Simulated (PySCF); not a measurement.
**Stretching HAt**

Set-up: basis H cc-pVTZ, At cc-pVTZ-PP with ECP60; scalar-relativistic core potentials; PySCF 2.14. Energies in eV from H + At in their ground configurations at the same level. State: ¹Σ⁺ (singlet), closed shell.

```tsv
R (Å)	PBE0
1.466	-2.345
1.534	-2.726
1.603	-2.943
1.654	-3.022
1.705	-3.045
1.756	-3.022
1.824	-2.936
1.910	-2.763
2.012	-2.492
2.148	-2.073
```

Problem. Put a parabola through the three lowest points of the PBE0 curve and estimate Re, k and ωe (reduced mass 1.003 u; 1 eV/Å² = 0.16022 mdyn/Å; ωe = 1302.8·√(k/μ) cm⁻¹).

Solution. Through R = 1.654, 1.705, 1.756 Å the second-order coefficient is 8.84 eV/Å², so Re ≈ 1.705 Å, k ≈ 2.83 mdyn/Å and ωe ≈ 2190 cm⁻¹. A polynomial fit of higher order to the unrounded PBE0 energies gives Re = 1.703 Å, k = 2.81 mdyn/Å, ωe = 2180 cm⁻¹; anharmonicity and rounding make the difference.

The higher-order fit for each curve: PBE0: Re = 1.703 Å, ωe = 2180 cm⁻¹, De = 3.05 eV.

Spin–orbit coupling is left out, which matters for elements this heavy, above all for dissociation energies.
